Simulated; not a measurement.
Reactions of `N#[C][GeH]([F])[Cl]`.

Isolated molecules relaxed with PBE0-D4/def2-TZVP; ΔE leaves out vibrations. CBS: MP2 limit from def2 TZ/QZ plus the TZ coupled-cluster correction, frozen cores. This one scheme is used for every species, atoms too. Open shells (•) are unrestricted, without spin–orbit coupling. Spin–orbit coupling would lower the free atoms: a little for C, Cl, F; clearly for Ge. def2 core potentials past Kr. For Ge, Sn outer-core shells are correlated without core-valence functions, so the limit isn't a true one: a few kJ/mol of doubt a bond, and 10 to 20 or more in all where bonds break to atoms. Scalar relativity is left out up to krypton. One conformer a species, not always the lowest.

Problem. Order these by ΔE at CCSD(T)/CBS, lowest first. (Best estimate.)
A. `N#[C][GeH]([F])[Cl]` + `[SiH3]`• → `N#[C][Ge]([F])[Cl]`• + SiH₄
B. `N#[C][GeH]([F])[Cl]` + `BC([SiH3])OC` → `C[O][GeH]([F])[C]#N` + `BC([SiH3])Cl`
C. `N#[C][GeH]([F])[Cl]` + `O[SiH3]` → `[F][GeH]([Cl])[O][SiH3]` + `C#N`
D. `N#[C][GeH]([F])[Cl]` → C• + Cl• + F• + Ge• + H• + N•
E. `N#[C][GeH]([F])[Cl]` + `[F][Sn]([F])([F])[SiH3]` → `N#[C][Ge]([F])([F])[Cl]` + `[F][SnH]([F])[SiH3]`
F. `N#[C][GeH]([F])[Cl]` + `[SiH3]N[SiH3]` → `[F][GeH]([Cl])[N]([SiH3])[SiH3]` + `C#N`
G. `N#[C][GeH]([F])[Cl]` + `C=N` → `C=[N][GeH]([F])[Cl]` + `C#N`

Solution. C (-54.7 kJ/mol), F (-34.9 kJ/mol), A (-21.5 kJ/mol), G (-12.8 kJ/mol), B (-0.6 kJ/mol), E (+16.9 kJ/mol), D (+2293.0 kJ/mol).

Largest T1 diagnostic: 0.015, for `[F][Sn]([F])([F])[SiH3]`.

Wall-clock times of runs on species here (3 to 14 atoms): PBE0-D4/def2-TZVP relaxation (17 runs), 1.3 to 69 s each on 2 to 4 threads, plus one NVIDIA H100 GPU for one of the runs; PBE0-D4/def2-TZVP vibrational analysis (16 runs), 3.6 s to 5.3 min each on 2 to 4 threads, plus one NVIDIA H100 GPU for one of the runs. They ran on various AMD EPYC, Arm Neoverse and Intel Xeon processors (where recorded). Some hosts and some GPUs were shared with other jobs. The program was a development build.
